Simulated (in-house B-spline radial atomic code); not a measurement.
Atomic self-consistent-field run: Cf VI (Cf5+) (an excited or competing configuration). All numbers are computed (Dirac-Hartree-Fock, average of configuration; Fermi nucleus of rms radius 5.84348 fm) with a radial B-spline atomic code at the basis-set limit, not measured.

Command:
```bash
python run_scf.py task.json out
```
Settings (nuclear radius in fm, mass in u):
```
Z                98
configuration    [Xe] 4f14 5d9 5f7 6s2 6p6 10p1
hamiltonian      dirac
method           hf
spin_polarised   False
nucleus          fermi
rms_radius       5.84348
atomic_mass      251.07959
speed_of_light   137.035999084
```

Output (hartree, bohr):
```
 radial grid: 80 intervals, B-splines of order 8, outer radius 60 bohr

 iter        energy (Eh)    residual
    1      -33018.715775    2.27e+00
    2      -33040.701018    5.79e-01
    3      -33046.836279    1.85e-01
    4      -33047.365309    6.72e-02
    5      -33047.423240    1.76e-02
    6      -33047.430691    5.68e-03
    7      -33047.431439    4.81e-04
    8      -33047.431444    1.83e-04
    9      -33047.431445    6.32e-06
   10      -33047.431445    8.32e-07

 total energy                    -33047.43144
 kinetic                           41921.9917
 electron-nucleus                 -86375.6829
 electron-electron                 11406.2598

 first-order corrections (not in the total)
   Gaunt                            53.0608
   retardation                      -5.5505
   frequency dependence             -1.3685
   self-energy                      44.8687
   Uehling                         -12.3903
   Wichmann-Kroll                    0.7058
   recoil                            0.0397

 orbital      occ     eigenvalue          <r>       <r^2>       <1/r>     <1/r^2>       r_max    small
 1s1/2      2.000     -5000.3078    0.0124005 0.000218055     137.731     54688.3    0.007214  1.48e-01
 2s1/2      2.000      -967.1383    0.0511466  0.00317499      35.355     9226.45     0.04396  3.53e-02
 2p1/2      2.000      -933.9051     0.041065  0.00215825      35.319     3015.11     0.03081  3.55e-02
 2p3/2      4.000      -740.1939    0.0521105  0.00331314     24.5174     827.798     0.04051  2.92e-02
 3s1/2      2.000      -254.8227     0.133489   0.0205692     12.7717     2206.71      0.1245  1.22e-02
 3p1/2      2.000      -239.6506     0.125015   0.0183772     12.6757     752.889      0.1148  1.22e-02
 3p3/2      4.000      -193.8584     0.144714   0.0243884      9.8199     210.653      0.1339  1.04e-02
 3d3/2      4.000      -170.3333     0.124507    0.018203     9.70198      119.02      0.1026  1.02e-02
 3d5/2      6.000      -161.4639     0.130219   0.0197847     9.16481     103.406      0.1075  9.78e-03
 4s1/2      2.000       -71.4600     0.288465   0.0940647     5.46849     611.926      0.2763  4.53e-03
 4p1/2      2.000       -64.4325     0.285891   0.0931517     5.35883     207.471      0.2718  4.43e-03
 4p3/2      4.000       -51.9682     0.322642    0.118294     4.40878      59.782      0.3073  3.77e-03
 4d3/2      4.000       -40.8697     0.317513    0.116156     4.22348     32.5664      0.2946  3.54e-03
 4d5/2      6.000       -38.6191     0.328363    0.123996     4.03497      28.377      0.3047  3.37e-03
 5s1/2      2.000       -19.3327     0.591297    0.390527      2.4531     162.678      0.5655  1.52e-03
 5p1/2      2.000       -16.3620     0.610185    0.417741     2.34487     53.1404       0.578  1.42e-03
 5p3/2      4.000       -13.1794     0.684921    0.525885     1.99515     15.6219      0.6475  1.19e-03
 4f5/2      6.000       -24.0005      0.31233     0.11341     3.78252     17.2523      0.2558  3.01e-03
 4f7/2      8.000       -23.3919     0.317525    0.117056     3.71201     16.5435      0.2602  2.94e-03
 5d3/2      3.600        -8.7547     0.749091    0.635894     1.78555     7.72162      0.6877  9.87e-04
 5d5/2      5.400        -8.2628     0.774396    0.679213     1.71347     6.72913        0.71  9.32e-04
 5f5/2      3.000        -3.4029     0.990698     1.14414     1.30522      2.8873      0.8288  5.72e-04
 5f7/2      4.000        -3.3275      1.00908     1.18711     1.27911     2.75203      0.8426  5.53e-04
 6s1/2      2.000        -5.2629      1.24721     1.73007      1.0813     37.0108       1.166  4.15e-04
 6p1/2      2.000        -4.2025      1.34067     2.00426     0.99772     11.3671       1.242  3.64e-04
 6p3/2      4.000        -3.5258      1.51692      2.5603    0.855754     3.30514       1.404  2.87e-04
 10p1/2     0.333        -0.4236      10.5345     123.417    0.129186    0.312291       11.57  1.69e-05
 10p3/2     0.667        -0.4044       11.041     135.534    0.122552    0.111632       12.16  1.56e-05

 Slater integrals (Eh)
   F0(5d3/2,5d3/2)               1.198872
   F2(5d3/2,5d3/2)               0.635145
   F0(5d3/2,5d5/2)               1.178646
   F2(5d3/2,5d5/2)               0.624164
   G2(5d3/2,5d5/2)               0.621716
   G4(5d3/2,5d5/2)               0.425320
   F0(5d3/2,5f5/2)               1.024833
   F2(5d3/2,5f5/2)               0.507076
   G1(5d3/2,5f5/2)               0.615427
   G3(5d3/2,5f5/2)               0.383777
   F0(5d3/2,5f7/2)               1.012575
   F2(5d3/2,5f7/2)               0.497364
   G3(5d3/2,5f7/2)               0.372859
   G5(5d3/2,5f7/2)               0.267549
   F0(5d3/2,10p1/2)              0.124024
   G1(5d3/2,10p1/2)              0.001724
   F0(5d3/2,10p3/2)              0.118419
   F2(5d3/2,10p3/2)              0.007255
   G1(5d3/2,10p3/2)              0.001413
   G3(5d3/2,10p3/2)              0.001553
   F0(5d5/2,5d5/2)               1.159733
   F2(5d5/2,5d5/2)               0.615500
   F4(5d5/2,5d5/2)               0.420894
   F0(5d5/2,5f5/2)               1.012849
   (list cut)
```

Run time, properties included: 2.6 s on 1 thread of Arm Neoverse V2, on a shared host.

For the Dirac Hamiltonian the kinetic term is c α·p + (β - 1)c².
